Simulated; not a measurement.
Input (r2SCAN/def2-TZVP):

Input:
```yaml
crystal:
  periodic: [false, false, false]
  atoms:
    - {symbol: Y, position_ang: [0.13609656, -0.11790235, 0.26725341]}
    - {symbol: O, position_ang: [1.26596856, -0.15246216, -1.16535862]}
    - {symbol: F, position_ang: [-1.71505712, 0.64643208, -0.12222377]}
basis:
  gaussian:
    orbitals: def2-TZVP
hamiltonian:
  xc: {name: r2SCAN}
relax: {f_tol: 0.003, max_steps: 100}
```

Output:

```
Functional definition: r2SCAN
integrals: 0.03 GiB planned
643 factors; their error is unknown
mean field: 0.24 GiB planned
mean field evaluation 1: about -5793.2658 eV, gradient 9.6e1 eV
mean field evaluation 2: about -5515.8086 eV, gradient 2.8e2 eV
mean field evaluation 4: about -5809.2179 eV, gradient 1.6e1 eV
mean field evaluation 8: about -5809.8087 eV, gradient 5.0e-1 eV
mean field evaluation 16: about -5809.8079 eV, gradient 3.3e-5 eV
mean field -5809.80790959 eV, -213.5065026482 hartree, gradient 3.3e-5 eV, S^2 0.000000; 0 other end points of the search recorded, 0 dependent functions left out
the calculation of the forces begins
reference -5809.80793644 eV, -213.5065036349 hartree; 14, 14 occupied and 88, 88 virtual orbitals, 643 factors
relax step   1: F+E_penalty+E_count = -5809.80790959 eV  Δ(F+E_penalty+E_count) = +0.000e0 eV  max|allowed force component| = 1.717e-1 eV/Å  Δτ_max = 0.0000 Å  (29 SCF iters, accepted)
these checks for a lower state are left out or cut short: starts, cluster_reference, orbital_swaps, neighbouring_geometries, increment
integrals: 0.03 GiB planned
643 factors; their error is unknown
mean field: 0.24 GiB planned
mean field -5809.81063874 eV, -213.5066029426 hartree, gradient 1.6e-5 eV, S^2 0.000000; 0 other end points of the search recorded, 0 dependent functions left out
the calculation of the forces begins
reference -5809.81066560 eV, -213.5066039296 hartree; 14, 14 occupied and 88, 88 virtual orbitals, 643 factors
relax step   2: F+E_penalty+E_count = -5809.81063874 eV  Δ(F+E_penalty+E_count) = -2.729e-3 eV  max|allowed force component| = 4.711e-2 eV/Å  Δτ_max = 0.0224 Å  (30 SCF iters, accepted)
these checks for a lower state are left out or cut short: starts, cluster_reference, orbital_swaps, neighbouring_geometries, increment
integrals: 0.03 GiB planned
643 factors; their error is unknown
mean field: 0.24 GiB planned
mean field evaluation 32: about -5809.8107 eV, gradient 2.0e-5 eV
mean field -5809.81073501 eV, -213.5066064806 hartree, gradient 2.0e-5 eV, S^2 0.000000; 0 other end points of the search recorded, 0 dependent functions left out
the calculation of the forces begins
reference -5809.81076188 eV, -213.5066074678 hartree; 14, 14 occupied and 88, 88 virtual orbitals, 643 factors
relax step   3: F+E_penalty+E_count = -5809.81073501 eV  Δ(F+E_penalty+E_count) = -9.627e-5 eV  max|allowed force component| = 1.227e-2 eV/Å  Δτ_max = 0.0038 Å  (30 SCF iters, accepted)
these checks for a lower state are left out or cut short: starts, cluster_reference, orbital_swaps, neighbouring_geometries, increment
integrals: 0.03 GiB planned
643 factors; their error is unknown
mean field: 0.24 GiB planned
mean field -5809.81074177 eV, -213.5066067289 hartree, gradient 1.6e-5 eV, S^2 0.000000; 0 other end points of the search recorded, 0 dependent functions left out
the calculation of the forces begins
reference -5809.81076863 eV, -213.5066077161 hartree; 14, 14 occupied and 88, 88 virtual orbitals, 643 factors
relax step   4: F+E_penalty+E_count = -5809.81074177 eV  Δ(F+E_penalty+E_count) = -6.757e-6 eV  max|allowed force component| = 1.431e-3 eV/Å  Δτ_max = 0.0009 Å  (23 SCF iters, accepted)
integrals: 0.03 GiB planned
643 factors; their error is unknown
mean field: 0.24 GiB planned
mean field -5809.81074177 eV, -213.5066067289 hartree, gradient 1.6e-5 eV, S^2 0.000000; 1 other end points of the search recorded, 0 dependent functions left out
the calculation of the forces begins
reference -5809.81076863 eV, -213.5066077161 hartree; 14, 14 occupied and 88, 88 virtual orbitals, 643 factors
Total energy: -5809.81076863 eV, -213.5066077161 hartree
Atom 0 at     0.137773    -0.122279     0.281855 Å, force    -0.000540     0.000564    -0.001431 eV/Å
Atom 1 at     1.242131    -0.143729    -1.166084 Å, force     0.000104    -0.000239     0.000779 eV/Å
Atom 2 at    -1.692896     0.642076    -0.136099 Å, force     0.000436    -0.000325     0.000652 eV/Å
Dipole moment:     0.159687    -0.454115     1.534643 e Å
```
